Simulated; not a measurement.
Stepwise reaction of `C[O][GaH2]` with methanol, as a gas-phase model of exchange steps in deposition or etching. ΔE in kJ/mol; ΔG adds harmonic PBE0-D4 terms to CCSD(T)/CBS, at 1 bar.

Calculated with an electronic-structure code (gas phase, PBE0-D4/def2-TZVP geometries, no zero-point term in ΔE). CCSD(T)/CBS adds triple-zeta CCSD(T) − MP2 to the extrapolated MP2 energy (def2 sets, frozen cores). This one scheme is used for every species. DFT in def2-TZVPP. B3LYP here is the variant with VWN-RPA as its local correlation; programs differ in this. For Ga outer-core shells are correlated without core-valence functions, which leaves a few kJ/mol of doubt a bond. Scalar relativity is left out up to krypton. Each species was taken in one conformer, which may not be the lowest.

| step | reaction | PBE-D4 | B3LYP-D4 | ωB97M-V | CCSD(T)/CBS | ΔG(500 K) |
| --- | --- | --- | --- | --- | --- | --- |
| 1 | `C[O][GaH2]` + CH₃OH → `C[O][GaH][O]C` + H₂ | -37.3 | -40.6 | -36.3 | -42.9 | -40.0 |
| 2 | `C[O][GaH][O]C` + CH₃OH → `C[O][Ga]([O]C)[O]C` + H₂ | -17.5 | -22.5 | -18.0 | -25.4 | -24.1 |

By hand: ΔE of the 2 steps together at CCSD(T)/CBS.

(-42.9) + (-25.4) = -68.3 kJ/mol, or -34.1 kJ/mol a step.

In ΔE each step is higher than the one before. All are downhill at CCSD(T)/CBS. ΔG lies between -40.0 and -24.1 kJ/mol a step. PBE-D4 differs from CCSD(T)/CBS by 5.6 to 7.9 kJ/mol a step. Isolated molecules leave out the surface, adducts and barriers. Largest T1 diagnostic: 0.015.

Wall times of runs on species here (2 to 16 atoms): PBE-D4/def2-TZVPP single point (5 runs), 0.1 to 7.5 s each on 2 to 4 threads, plus one NVIDIA H100 GPU for one of the runs; PBE0-D4/def2-TZVP vibrational analysis (5 runs), 0.15 s to 3.3 min each on 2 to 4 threads, plus one NVIDIA H100 GPU for one of the runs. They ran on AMD EPYC 7R13 or Arm Neoverse V2 (where recorded). Some hosts and some GPUs were shared with other jobs. The program was a development build.
